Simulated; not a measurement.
One start relaxed at several levels (unnamed code in def2-TZVPD; correlated levels with the program's default frozen cores; PBE unrestricted, r2SCAN unrestricted, B3LYP (VWN5) unrestricted, PBE0 unrestricted, CCSD(T) unrestricted): [BHN]−, multiplicity 1.

```xyz
3

B     -0.0045     0.0011     0.0003
N      1.2772    -0.0113     0.0142
H     -1.2726     0.0102    -0.0144
```
Charge -1, spin multiplicity 1.

CCSD(T) started from a stationary point reached with PBE0/def2-TZVPD. Bonds are judged by distance (1.2 times the sum of covalent radii, 1.32 for bridging hydrogen, 1.5 where pieces are held stiffly; atoms across a flat four-ring of two O, N, S or halogen bridges, and doubly bridged s-block atoms, are not joined).

```tsv
level	first stationary point	lowering from it (kcal/mol)	final structure	point group	B–N bonds (Å)	B–H bonds (Å)	lowest mode (cm⁻¹)	rough cost (core-s, shared machine)
PBE	minimum	0.0	same bonds, linear	C∞v	1.275	1.197	625	20
r2SCAN	minimum	0.0	same bonds, linear	C∞v	1.266	1.189	652	20
B3LYP (VWN5)	minimum	0.0	same bonds, linear	C∞v	1.262	1.185	664	20
PBE0	minimum	0.0	same bonds, linear	C∞v	1.262	1.190	665	10
CCSD(T)	minimum	0.0	same bonds, linear	C∞v	1.279	1.192	620	1000 (from a pre-relaxed start)
```

No other multiplicity that converged ends lower.
PBE, r2SCAN, B3LYP (VWN5), PBE0: At the end point <S²> = 0.00.
CCSD(T): At the end point <S²> of the reference = 0.00.
